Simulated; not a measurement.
Species: C3H6O3Sn, charge 1, multiplicity 2. 
Coordinates optimised at B3LYP-D3(BJ)/def2-TZVP:
```
Sn
O 1 1.9327
H 2 0.9681 1 115.11
O 1 1.9328 2 117.16 3 -132.86
H 4 0.9681 1 115.65 2 -0.58
O 1 1.9329 2 115.25 3 9.04
H 6 0.9685 1 115.47 2 -146.43
C 1 2.3993 2 104.77 3 117.68
C 8 1.3746 1 102.12 2 25.63
C 9 1.2245 1 126.59 2 24.53
H 10 1.0683 2 114.22 3 79.02
H 8 1.0887 9 118.03 1 106.50
H 8 1.0890 12 116.69 9 -149.22
```
Charge +1, spin multiplicity 2.

Total electronic energies in hartree. Correlated levels leave the core frozen unless marked. Open shells are spin-unrestricted. Spin-orbit coupling is left out. Frozen are the shells of the preceding noble gas and the d and f shells that filled before the atom's block. In def2 rows, elements after Kr have scalar-relativistic effective core potentials. STO-3G rows are all-electron and non-relativistic. CBS marks a two-point X^-3 extrapolation of the correlation energy; Hartree-Fock from the larger set. [CCSD(T)-MP2]/basis is that difference in the basis named.

The UHF reference is spin-contaminated (<S^2> 0.12 over the pure value in the largest basis). 

| level | program | energy (Eh) |
|---|---|---|
| HF/def2-TZVPP | unnamed code | -554.88054 |
| RI-HF/def2-TZVPPD | unnamed code | -554.88231 |
| RI-HF/def2-QZVPP | unnamed code | -554.89945 |
| PBE-D4/def2-TZVPD | unnamed code + dftd4 | -557.34302 |
| revPBE-D4/def2-TZVPD | unnamed code + dftd4 | -557.69578 |
| revPBE/def2-TZVPD | unnamed code | -557.66775 |
| B97M-V/def2-TZVPD | unnamed code | -557.65810 |
| B3LYP/def2-TZVPD | unnamed code | -557.79284 |
| PBE0/def2-SVP | unnamed code | -556.89575 |
| HSE06-D3(BJ)/def2-TZVPD | unnamed code + dftd3 | -557.32528 |
| HSE06/def2-TZVPD | unnamed code | -557.31716 |
| CAM-B3LYP-D4/def2-TZVPD | unnamed code + dftd4 | -557.56706 |
| LC-wPBE-D3(BJ)/def2-TZVPD | unnamed code + dftd3 | -557.53372 |
| LC-wPBE/def2-TZVPD | unnamed code | -557.52268 |
| wB97X-V/def2-TZVPD | unnamed code | -557.57992 |
| B2GP-PLYP-D4/def2-TZVPD | unnamed code + dftd4 | -557.05770 |
| PBE-QIDH/def2-TZVPD | unnamed code | -557.00280 |
| MP2/STO-3G | unnamed code | -6300.55564 |
| RI-MP2/def2-TZVPPD | unnamed code | -556.15309 |
| RI-MP2/def2-QZVPP | unnamed code | -556.25790 |
| CCSD/def2-SVP | unnamed code | -555.48417 |
| CCSD/def2-TZVPP | unnamed code | -556.17438 |
| RI-MP2/CBS(def2-TZVPPD,def2-QZVPPD)+[CCSD(T)-MP2]/def2-TZVPPD | unnamed code | -556.4114 |

Totals of different functionals don't rank their quality; only differences between species are comparable.
